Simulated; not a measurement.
Isolated molecules relaxed with PBE0-D4/def2-TZVP; ΔE leaves out vibrations. CCSD(T)/CBS adds triple-zeta CCSD(T) − MP2 to the extrapolated MP2 energy (def2 sets, frozen cores). This one scheme is used for every species. Functionals use def2-TZVPP. Each species was taken in one conformer, which may not be the lowest.

Reaction (ligand exchange at the Si–C bond): `N=C(S)[SiH2]O` + `NBO` → `OBN[SiH2]O` + `N=CS`

CCSD(T)/CBS gives -11.4 kcal/mol.

**Question.** Another level gave -11.4 kcal/mol. Which?
A. PBE-D4/def2-TZVPP
B. ωB97M-V/def2-TZVPP
C. PBE0-D4/def2-TZVPP
D. HF/def2-TZVPP

**Answer.** B. ωB97M-V -11.4, PBE0-D4 -10.1, PBE-D4 -8.7, HF/def2-TZVPP -15.1 kcal/mol.

Largest T1 diagnostic among the species: 0.014.

In def2-TZVPP, CCSD(T) changes the Hartree–Fock value by +3.4 kcal/mol (the triples alone add +0.7 kcal/mol) and MP2 changes it by +3.5 kcal/mol. From PBE to PBE0 (25 % exact exchange), in def2-TZVPP and without D4, ΔE moves by −1.3 kcal/mol. The D4 term adds +0.7 kcal/mol with B3LYP and +0.4 kcal/mol with PBE0; it sums over pairs of atoms, weighted by their polarisabilities, and B3LYP, whose exchange is more repulsive, gets the larger term.

B3LYP here is the variant with VWN-RPA as its local correlation; programs differ in this.

CCSD(T)/CBS has its own doubt, a few kJ/mol and more with outer-core shells, so smaller differences from it don't rank the levels.

Wall times of runs on species here (6 to 11 atoms): PBE-D4/def2-TZVPP single point (4 runs), 1.2 to 2.6 s each; B97M-V/def2-TZVPP single point (2 runs), 3.8 to 5.5 s each; PBE0-D4/def2-TZVP relaxation (4 runs), 12 to 35 s each; PBE0-D4/def2-TZVP vibrational analysis (2 runs), 62 s to 1.7 min each. They ran on 2 to 4 threads of various AMD EPYC and Arm Neoverse processors (where recorded). Some hosts were shared with other jobs. The program was a development build.
